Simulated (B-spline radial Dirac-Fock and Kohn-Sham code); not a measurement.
## Compton profile of Pa⁵⁺

System: Pa⁵⁺ in the configuration [Xe] 4f14 5d10 6s2 6p6.

The computed values come from a radial finite-basis atomic code: the impulse approximation on Dirac-Fock orbitals of the configuration average with a finite nucleus. pz is in atomic units of momentum; subshell profiles are per electron, for a selection of subshells; open shells are spread over both j values by their weights.

| pz | J total | J 1s1/2 | J 3d5/2 | J 5p3/2 | J 6p3/2 |
| --- | --- | --- | --- | --- | --- |
| 0 | 9.125 | 0.00756 | 0.0255 | 0.176 | 0.397 |
| 0.14 | 9.090 | 0.00756 | 0.0255 | 0.176 | 0.396 |
| 0.2 | 9.053 | 0.00756 | 0.0255 | 0.176 | 0.396 |
| 0.28 | 8.980 | 0.00756 | 0.0255 | 0.176 | 0.394 |
| 0.39 | 8.835 | 0.00756 | 0.0255 | 0.176 | 0.388 |
| 0.55 | 8.523 | 0.00756 | 0.0255 | 0.175 | 0.366 |
| 0.77 | 7.926 | 0.00756 | 0.0255 | 0.173 | 0.309 |
| 1.1 | 6.880 | 0.00756 | 0.0255 | 0.166 | 0.189 |
| 1.5 | 5.846 | 0.00755 | 0.0255 | 0.149 | 0.0747 |
| 2.2 | 4.807 | 0.00755 | 0.0255 | 0.101 | 0.0257 |
| 3 | 3.836 | 0.00754 | 0.0255 | 0.0488 | 0.0219 |
| 4.3 | 2.720 | 0.00752 | 0.0255 | 0.0147 | 0.00538 |
| 6 | 2.079 | 0.00748 | 0.0253 | 0.0123 | 0.00243 |
| 8.4 | 1.408 | 0.00741 | 0.0245 | 0.00508 | 0.00122 |
| 12 | 0.7835 | 0.00726 | 0.0214 | 0.00129 | 0.000250 |
| 17 | 0.4176 | 0.00698 | 0.0144 | 0.000912 | 0.000180 |
| 23 | 0.2243 | 0.00655 | 0.00710 | 0.000211 | 4.22e-05 |
| 33 | 0.09599 | 0.00568 | 0.00174 | 8.59e-05 | 1.63e-05 |
| 46 | 0.03992 | 0.00448 | 0.000280 | 5.59e-05 | 1.07e-05 |
| 65 | 0.01530 | 0.00296 | 2.66e-05 | 1.54e-05 | 2.95e-06 |

J(0) = 9.125. The 6p3/2 subshell gives the largest part, 17 %.

Mean momentum ⟨p⟩ by subshell (a.u.): 1s1/2 109, 2s1/2 38.8, 2p1/2 50.3, 2p3/2 40.8, 3s1/2 19.2, 3p1/2 22.9, 3p3/2 20.0, 3d3/2 24.1, 3d5/2 23.2, 4s1/2 10.3, 4p1/2 11.6, 4p3/2 10.4, 4d3/2 11.7, 4d5/2 11.3, 4f5/2 12.3, 4f7/2 12.1, 5s1/2 5.07, 5p1/2 5.45, 5p3/2 4.91, 5d3/2 4.97, 5d5/2 4.81, 6s1/2 2.29, 6p1/2 2.38, 6p3/2 2.14.
